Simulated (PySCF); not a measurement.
C4H8OSi, SMILES C[SiH]1CC(=O)C1. Heavy atoms are numbered as in [CH3:1][SiH:2]1[CH2:3][C:4](=[O:5])[CH2:6]1. Hydrogens are named by the atom that carries them.

The structure is a stationary point at r2SCAN-D4/def2-SVP. This is a generated structure with no PubChem entry under its InChIKey; it may be hypothetical.

Computed with PBE/def2-TZVP (PySCF).

Atomic charges (e), one atom of each kind:

```tsv
atom	meta-Löwdin	Mulliken	Löwdin	IAO
C1 (CH3)	-0.59	-0.46	-0.45	-0.73
Si2 (SiH)	0.73	0.21	0.31	0.90
C3 (CH2)	-0.50	-0.27	-0.30	-0.60
C4	0.36	0.13	-0.40	0.37
O5	-0.38	-0.23	0.15	-0.39
H on C1	0.13	0.14	0.13	0.16
H on Si2	-0.09	-0.01	-0.02	-0.11
H on C3	0.14	0.13	0.14	0.17
```

Computed Mayer and Wiberg (Löwdin basis) orders of the bonds:
| bond | Mayer | Wiberg |
|---|---|---|
| C1–Si2 | 0.99 | 1.22 |
| Si2–C3 | 0.97 | 1.03 |
| C3–C4 | 0.94 | 1.19 |
| C4–O5 | 2.16 | 2.70 |
| Si2–C6 | 0.97 | 1.03 |
| C4–C6 | 0.94 | 1.19 |
